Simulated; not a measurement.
Reactions of C$_{2}$H$_{8}$GeS (`[CH3][GeH2][CH2]S`).

Gas-phase electronic energies from the program, PBE0-D4/def2-TZVP geometries. CBS: MP2 limit from def2 TZ/QZ plus the TZ coupled-cluster correction, frozen cores. This one scheme is used for every species. DFT in def2-TZVPP. Elements past krypton have def2 core potentials. For Br, Ge, I, Se outer-core shells are correlated without core-valence functions, which leaves a few kJ/mol of doubt a bond. Scalar relativity is left out up to krypton. One conformer a species, not always the lowest.

| reaction | MP2/CBS(def2) (kcal/mol) | PBE-D4 (kcal/mol) | ωB97X-V (kcal/mol) | HF/CBS(def2) (kcal/mol) |
| --- | --- | --- | --- | --- |
| `[CH3][GeH2][CH2]S` + `C#CO` → `C#C[O][GeH2][CH3]` + CH₃SH | -15.1 | -14.6 | -16.4 | -20.8 |
| `[CH3][GeH2][CH2]S` + HBr → `[CH3][GeH2][CH2]Br` + H₂S | 0.9 | 1.3 | 0.8 | -0.2 |
| `[CH3][GeH2][CH2]S` + CH₃NH₂ → `C[NH][GeH2][CH3]` + CH₃SH | -2.9 | -2.5 | -3.8 | -6.2 |
| `[CH3][GeH2][CH2]S` + `F[Si](S)(Cl)Cl` → `CS[Si](F)(Cl)Cl` + `S[CH2][GeH3]` | 10.3 | 8.6 | 9.2 | 9.0 |
| `[CH3][GeH2][CH2]S` + NH₃ → `[CH3][GeH2][CH2]N` + H₂S | 11.3 | 9.5 | 8.6 | 7.1 |
| `[CH3][GeH2][CH2]S` + HI → `[CH3][GeH2][I]` + CH₃SH | -26.0 | -24.7 | -25.0 | -30.1 |
| `[CH3][GeH2][CH2]S` + H₂Se → `[CH3][GeH2][SeH]` + CH₃SH | -17.9 | -18.2 | -18.0 | -21.5 |
| `[CH3][GeH2][CH2]S` + `[SiH3]CS` → `[SiH3]CSCS` + `[CH3][GeH3]` | 8.0 | 6.6 | 7.6 | 8.2 |
| `[CH3][GeH2][CH2]S` + `[SiH3]S` → `CS[SiH3]` + `S[CH2][GeH3]` | 11.6 | 9.8 | 10.5 | 10.0 |
| `[CH3][GeH2][CH2]S` + `C=N` → `C=[N][GeH2][CH3]` + CH₃SH | -3.7 | -3.8 | -4.4 | -7.4 |

**Question.** Give the CCSD(T)/CBS values in the same order. (An estimate is asked.)

**Answer.** The program gave: -15.0, 0.7, -3.0, 10.0, 9.9, -24.7, -17.5, 8.2, 11.2, -3.5 kcal/mol.

Largest T1 diagnostic: 0.013, for `C#CO`.

Wall-clock times of runs on species here (2 to 13 atoms): PBE-D4/def2-TZVPP single point (25 runs), 0.2 to 6 s each on 2 to 4 threads; wB97X-V/def2-TZVPP single point (25 runs), 0.45 to 15 s each on 2 to 4 threads; PBE0-D4/def2-TZVP relaxation (25 runs), 0.6 s to 1.9 min each on 2 to 4 threads, plus one NVIDIA H100 GPU for one of the runs; PBE0-D4/def2-TZVP vibrational analysis (19 runs), 2.9 s to 3.3 min each on 2 to 4 threads. They ran on various AMD EPYC, Arm Neoverse and Intel Xeon processors (where recorded). Some hosts and some GPUs were shared, and the program was a development build.
